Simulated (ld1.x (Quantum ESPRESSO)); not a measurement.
# PW91 ultrasoft dataset for Fe, fully relativistic all-electron reference.

Fe, ultrasoft, made with ld1.x (Quantum ESPRESSO) 7.5 (PW91, fully relativistic). Core [Ne], reference 3s2 3p6 3d7 4s1 4p0. Waves: 3s (bound): rcut 1.40, rcutus 1.50 bohr; 4s (bound): rcut 1.40, rcutus 1.50 bohr; 3p (bound): rcut 1.20, rcutus 1.25 bohr; 4p (bound, empty): rcut 1.20, rcutus 1.25 bohr; 3d (bound): rcut 1.95, rcutus 2.10 bohr; 3d channel at 1.45 Ry: rcut 1.95, rcutus 2.10 bohr; 4f channel at -0.1 Ry: rcut 1.25, rcutus 1.65 bohr. Local part: all-electron potential smoothed inside 1.60 bohr (lloc = -1). Core correction: Bessel-smoothed model core inside 1.25 bohr. Augmentation charge: PSQ, radius 1.35 bohr.

Open shells are filled in proportion to 2j + 1 (rel_dist='average').

All-electron outer shells of the reference configuration (PW91, scalar-relativistic, ld1.x):

```tsv
shell	level (eV)	outermost node (bohr)	outermost maximum (bohr)
2s	-814.86	0.08	0.22
2p	-693.82	–	0.18
3s	-89.47	0.33	0.70
3p	-55.68	0.30	0.72
4s	-4.30	1.01	2.53
3d	-3.88	–	0.73
4p	-0.91	1.12	3.73
```

(1) Estimate the cutoffs (Ry, on a coarse ladder) from which the occupation-weighted sum of valence levels, in a spherical-Bessel basis at the reference potential, stays within 10 and 1 mRy of its value at 400 Ry.

(2) What does a ghost test show?

(3) Is the overlap operator S = 1 + Σ q|β⟩⟨β| positive definite (Bessel basis up to 400 Ry)?

(4) Which valence shell sets the plane-wave cutoff?

(5) Tests: 3s2 3p6 3d6 4s2 4p0; 3s2 3p6 3d6 4s1 4p0; 3s2 3p6 3d6 4s0 4p0; 3s2 3p6 3d6 4s1.5 4p0; 3s2 3p6 3d7 4s0 4p0; 3s2 3p6 3d5 4s2 4p1; 3s2 3p5 3d6 4s2 4p0. Which has the largest error in its energy relative to the reference configuration, and how large is it?

## Answers

(1) 55 Ry and 100 Ry.

(2) No extra level below or beside the all-electron valence levels (s, p1/2, p3/2, d3/2, d5/2, f5/2, f7/2 tested).

(3) Barely: its lowest eigenvalue is 0.004 (s channel).

(4) 3p: its level needs 60 Ry to come within 1 mRy, against 45 Ry for 4s.

(5) 3s2 3p6 3d5 4s2 4p1, with +116 meV (all-electron minus pseudo) on +9.59 eV.

Run time: the run behind this needed 3.2 s on one thread (processor not recorded).
